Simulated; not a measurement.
The numbers below are computed, except where a source is named.
Kr33+, 3 electrons, occupied as [He] 2s1. Code: a radial shooting solver on a logarithmic mesh with Libxc functionals. Model: non-relativistic Kohn-Sham, TPSS, spin-polarised, spherical densities, point nucleus; open shells are filled with parallel spins first; meta-GGA in the generalised Kohn-Sham scheme.

Unscreened Slater integrals over Kohn-Sham orbitals (hartree). They are taken over the spin-up orbitals.

\begin{tabular}{lr}
integral & value \\ \hline
F0(2s,2s) & 5.2299 \\
F0(2s,1s) & 7.2991 \\
G0(2s,1s) & 0.74509 \\
F0(1s,1s) & 22.260 \\
\end{tabular}

Cost: the run behind this needed 0.13 s of wall time on one thread (processor not recorded).
